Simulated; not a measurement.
The gradient vanishes at this geometry of Pt(CO).

```xyz
3

Pt    -0.0118     0.0058    -1.5506
C      0.0016    -0.0008     0.2026
O      0.0102    -0.0049     1.3480
```
Charge 0, spin multiplicity 1.

Task: A frequency calculation with r2SCANh/def2-TZVP with def2 ECPs, unrestricted follows. What does it show?

Result: Minimum. Harmonic wavenumbers (cm⁻¹): 424, 424, 616, 2142. No other multiplicity that converged ends lower. At this point <S²> = 0.00. Spin–orbit coupling is left out, which matters for heavy atoms.
